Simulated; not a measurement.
Mo III, 40 electrons, occupied as [Kr] 4d3.75 4f0.25 (fractional occupations, a model configuration). Calculated with a radial shooting solver on a logarithmic mesh with Libxc functionals: Dirac Kohn-Sham, AM05, spin-unpolarised, spherical densities, finite nucleus; open shells are shared between the two j in proportion to 2j + 1; Fermi nuclear charge, rms radius 4.4091 fm.

Normalised radial functions P(r) = r R(r) (large component), r in bohr:

```
   r/bohr * 4p3/2, o 4d5/2 (the largest magnitude, 1.02, reaches the edge; | marks zero, & curves that meet)
 0.003037                             &
 0.004115                             &
 0.005622                             &
 0.007681                             &
  0.01049                             o*
  0.01434                             o*
  0.01958                             o *
  0.02676                             o   *
  0.03626                             o    *
  0.04954                             |o     *
  0.06768                             | o      *
  0.09246                             |  o     *
   0.1263                             |    &
   0.1726                           * |       o
   0.2357                   *         |         o
   0.3195               *             |         o
   0.4365                     *       |    o
   0.5963                         o   |      *
   0.8146               o             |                     *
    1.113         o                   |                          *
     1.52        o                    |                    *
    2.077             o               |         *
    2.815                   o         |  *
    3.846                         o   |*
    5.254                            o*
    7.178                             &
    9.806                             &
     13.4                             &
     18.3                             &
```

4p3/2: eigenvalue -57.847 eV, 2 radial nodes at r = 0.162, 0.528 bohr, <r> = 1.23 bohr, 90 % of the charge inside 1.83 bohr. 4d5/2: eigenvalue -22.406 eV, 1 radial node at r = 0.528 bohr, <r> = 1.70 bohr, 90 % of the charge inside 2.66 bohr.

The calculation behind this needed 0.18 s of wall time on one thread (processor not recorded).
